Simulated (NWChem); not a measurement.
```csv
,SMILES,formula,geometry optimised at
A,[CH3][Ga]([CH3])[F],C2H6FGa,PBE-D3(BJ)/def2-SVP
B,BP,BPH4,PBE0/def2-SVP
C,FC1=CC[C@H]1F,C4H4F2,B3LYP/6-31G* (spherical d)
D,[PH2][GaH2],GaPH4,PBE0/def2-SVP
```

Task: Rank by lowest singlet excitation energy, lowest first, as NWChem gives it at B3LYP/6-31G*, TDA. Flexible species stand in one conformer each, which need not be the lowest.

Result: D (4.26 eV), B (5.23 eV), A (5.56 eV), C (7.55 eV)
